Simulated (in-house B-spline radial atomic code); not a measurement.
A calculation on Rn⁵⁺ (with a hole in an inner shell): its settings, and results tabulated from the run. Method: Dirac-Hartree-Fock, average of the jj configuration, Fermi nucleus of rms radius 5.6915 fm. Calculated with a radial B-spline atomic code at the basis-set limit.

In the input, a minus or plus after the letter marks the j = l - 1/2 or j = l + 1/2 subshell.

Command:
```bash
python run_scf.py task.json out
```
Settings (nuclear radius in fm, mass in u):
```
Z                86
configuration    1s2 2s2 2p6 3s2 3p6 3d10 4s2 4p6 4d-3 4d+6 4f14 5s2 5p6 5d10 6s2 6p2
hamiltonian      dirac
method           hf
spin_polarised   False
nucleus          fermi
rms_radius       5.6915
atomic_mass      222.01758
speed_of_light   137.035999084
```

Output (hartree, bohr):
```
 radial grid: 70 intervals, B-splines of order 8, outer radius 33.6842 bohr

 iter        energy (Eh)    residual
    1      -23567.646409    1.26e+00
    2      -23574.242224    2.66e-01
    3      -23575.410353    7.90e-02
    4      -23575.485922    2.64e-02
    5      -23575.496195    6.81e-03
    6      -23575.496930    1.93e-03
    7      -23575.496994    2.98e-04
    8      -23575.496995    3.83e-05
    9      -23575.496995    1.82e-06
   10      -23575.496995    2.23e-07

 total energy                    -23575.49700
 kinetic                           27918.8346
 electron-nucleus                 -59834.7024
 electron-electron                  8340.3708

 first-order corrections (not in the total)
   Gaunt                            32.8360
   retardation                      -3.4774
   frequency dependence             -0.7174
   self-energy                      25.4816
   Uehling                          -5.7583
   Wichmann-Kroll                    0.2824
   recoil                            0.0342

 orbital      occ     eigenvalue          <r>       <r^2>       <1/r>       <r^4>     <1/r^3>       r_max    small
 1s1/2      2.000     -3644.5364    0.0150432 0.000315312      109.17 2.78759e-07           -    0.009128  1.09e-01
 2s1/2      2.000      -672.1968    0.0624941  0.00469338     27.2429 3.90609e-05           -     0.05362  2.54e-02
 2p1/2      2.000      -645.7114    0.0510912  0.00328588     27.1522 2.28844e-05           -     0.03895  2.54e-02
 2p3/2      4.000      -544.5183    0.0604779  0.00445663     21.0733 3.90608e-05     27645.9      0.0471  2.21e-02
 3s1/2      2.000      -170.0761     0.162268   0.0302833     9.98382  0.00139235           -      0.1508  8.64e-03
 3p1/2      2.000      -158.1394     0.153187   0.0274548      9.8797   0.0012012           -      0.1404  8.57e-03
 3p3/2      4.000      -134.9734     0.170119   0.0336462     8.28928  0.00177826     6691.11      0.1566  7.60e-03
 3d3/2      4.000      -115.7841     0.147735   0.0256322     8.16386  0.00116448     1172.81      0.1214  7.44e-03
 3d5/2      6.000      -111.0349     0.152645   0.0272266     7.82925  0.00129574     939.906      0.1257  7.20e-03
 4s1/2      2.000       -44.3039     0.355271    0.142494     4.25556   0.0291222           -      0.3374  3.03e-03
 4p1/2      2.000       -38.8662     0.355339    0.143673     4.14421   0.0303117           -      0.3345  2.93e-03
 4p3/2      4.000       -33.0926     0.388535    0.171479     3.61865   0.0430541     1709.85      0.3659  2.59e-03
 4d3/2      3.000       -24.5239     0.391312    0.177067     3.41642   0.0497154     277.316      0.3563  2.37e-03
 4d5/2      6.000       -23.4291      0.39942    0.183672     3.31011   0.0522548     217.722      0.3652  2.29e-03
 4f5/2      6.000       -12.0782      0.39827    0.186968     3.00588   0.0641447     50.6598      0.3173  1.93e-03
 4f7/2      8.000       -11.9251     0.403351    0.191491     2.96186   0.0669851      47.821      0.3219  1.89e-03
 5s1/2      2.000       -10.9811     0.765124    0.653887     1.81951    0.603269           -      0.7173  8.75e-04
 5p1/2      2.000        -8.9342     0.805432    0.728179     1.70664    0.765073           -      0.7448  7.90e-04
 5p3/2      4.000        -7.6577     0.879867    0.868546     1.52129      1.0889     351.733      0.8121  6.83e-04
 5d3/2      4.000        -4.5647      1.00884     1.15833     1.31422     2.05284     47.9407      0.8998  5.39e-04
 5d5/2      6.000        -4.3926      1.03872     1.22444     1.25674     2.28491     34.9487      0.9218  4.92e-04
 6s1/2      2.000        -3.0164      1.69403     3.18999    0.773568     14.2583           -       1.571  2.12e-04
 6p1/2      0.667        -2.4804      1.86698      3.8791    0.695592      21.215           -       1.721  1.76e-04
 6p3/2      1.333        -2.2535      2.02766     4.56623     0.63073     29.1686     62.9317       1.877  1.51e-04
```

Cost of the run: 1.5 s on 1 thread of Arm Neoverse V1, with other jobs on the host.

For the Dirac Hamiltonian the kinetic term is c α·p + (β - 1)c².
